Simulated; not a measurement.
Reactions of `[NH2][Nb]([OH])([F])=[S]`.

Program: an electronic-structure code. Geometries: PBE0-D4/def2-TZVP. ΔE: electronic, gas phase. CBS: MP2 limit from def2 TZ/QZ plus the TZ coupled-cluster correction, frozen cores. This one scheme is used for every species. DFT in def2-TZVPP. def2 core potentials past Kr. For Nb outer-core shells are correlated without core-valence functions, which leaves a few kJ/mol of doubt a bond. One conformer a species, not always the lowest.

```json
{"reaction": "`[NH2][Nb]([OH])([F])=[S]` + NH₃ → `[NH2][Nb]([NH2])([OH])=[S]` + H–F", "CCSD(T)/CBS(def2) (kcal/mol)": "19.6"}
{"reaction": "`[NH2][Nb]([OH])([F])=[S]` + HCl → `[NH2][Nb]([F])(=[S])[Cl]` + H₂O", "CCSD(T)/CBS(def2) (kcal/mol)": "?"}
{"reaction": "`[NH2][Nb]([OH])([F])=[S]` + H–F → `[NH2][Nb]([F])([F])=[S]` + H₂O", "CCSD(T)/CBS(def2) (kcal/mol)": "-6.6"}
{"reaction": "`[NH2][Nb]([OH])([F])=[S]` + HCl → `[OH][Nb]([F])(=[S])[Cl]` + NH₃", "CCSD(T)/CBS(def2) (kcal/mol)": "-16.3"}
{"reaction": "`[NH2][Nb]([OH])([F])=[S]` + CH₄ → `[CH3][Nb]([OH])([F])=[S]` + NH₃", "CCSD(T)/CBS(def2) (kcal/mol)": "?"}
{"reaction": "`[NH2][Nb]([OH])([F])=[S]` + H₂O → `[OH][Nb]([OH])([F])=[S]` + NH₃", "CCSD(T)/CBS(def2) (kcal/mol)": "-9.9"}
```

Question: Fill in the missing values. (Estimate.)

Answer: the program gave: `[NH2][Nb]([OH])([F])=[S]` + HCl → `[NH2][Nb]([F])(=[S])[Cl]` + H₂O: -7.9 kcal/mol; `[NH2][Nb]([OH])([F])=[S]` + CH₄ → `[CH3][Nb]([OH])([F])=[S]` + NH₃: +23.9 kcal/mol.

Largest T1 diagnostic: 0.023, for `[OH][Nb]([OH])([F])=[S]`.

Wall times of runs on species here (2 to 10 atoms): PBE0-D4/def2-TZVPP single point (12 runs), 0.15 to 4.1 s each; PBE0-D4/def2-TZVP relaxation (12 runs), 0.65 to 27 s each; PBE0-D4/def2-TZVP vibrational analysis (12 runs), 0.8 s to 2.9 min each; CCSD(T)/def2-TZVPP single point (12 runs), 0.25 s to 7 min each. They ran on 2 to 4 threads of various AMD EPYC, Arm Neoverse and Intel Xeon processors (where recorded). Some hosts were shared, and the program was a development build.
